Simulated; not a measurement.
`C[SiH2][NH][AlH2]` + `[SiH3][AlH][SH]` → `[AlH2][S][AlH][SiH3]` + `C[SiH2]N`  (ligand exchange at the Al–N bond)

Calculated with an electronic-structure code (gas phase, PBE0-D4/def2-TZVP geometries, no zero-point term in ΔE). CCSD(T)/CBS adds triple-zeta CCSD(T) − MP2 to the extrapolated MP2 energy (def2 sets, frozen cores). DFT in def2-TZVPP. B3LYP here is the variant with VWN-RPA as its local correlation; programs differ in this. Each species was taken in one conformer, which may not be the lowest. Close contacts that the SMILES don't draw, and that count in the energies: H···Al 2.01 Å in `[AlH2][S][AlH][SiH3]`.

**Question.** Is it downhill or uphill in electronic energy at CCSD(T)/CBS, and by how much? (An estimate is asked.)

**Answer.** The calculation gave: Downhill: ΔE = -0.20 eV.

**Question.** What do these levels give: PBE0-D4, ωB97X-V, ωB97M-V, B2PLYP, PBE, r2SCAN, B3LYP, SCS-MP2/def2-TZVPP, CCSD/def2-TZVPP, CCSD(T)/def2-TZVPP, MP2/def2-QZVPP, SCS-MP2/def2-QZVPP? (Estimate.)

**Answer.** Computed: PBE0-D4 -0.32, ωB97X-V -0.18, ωB97M-V -0.22, B2PLYP -0.08, PBE -0.26, r2SCAN -0.26, B3LYP -0.04, SCS-MP2/def2-TZVPP -0.10, CCSD/def2-TZVPP -0.10, CCSD(T)/def2-TZVPP -0.14, MP2/def2-QZVPP -0.21, SCS-MP2/def2-QZVPP -0.13 eV.

Largest T1 diagnostic among the species: 0.013.

In def2-TZVPP, CCSD(T) changes the Hartree–Fock value by −0.20 eV (the triples alone add −0.04 eV) and MP2 changes it by −0.23 eV. The D4 term adds −0.07 eV with B3LYP and −0.04 eV with PBE0; it sums over pairs of atoms, weighted by their polarisabilities, and B3LYP, whose exchange is more repulsive, gets the larger term.

Wall times of runs on species here (8 to 12 atoms): PBE0-D4/def2-TZVPP single point (4 runs), 2.2 to 8.5 s each on 2 to 4 threads; B97M-V/def2-TZVPP single point (3 runs), 8.5 to 20 s each on 2 threads; PBE0-D4/def2-TZVP relaxation (4 runs), 15 s to 2.3 min each on 2 to 4 threads; PBE0-D4/def2-TZVP vibrational analysis (3 runs), 68 s to 4.4 min each on 2 threads. They ran on Arm Neoverse V1 or Arm Neoverse V2 (where recorded). Some hosts were shared, so the times are rough. The program was a development build.
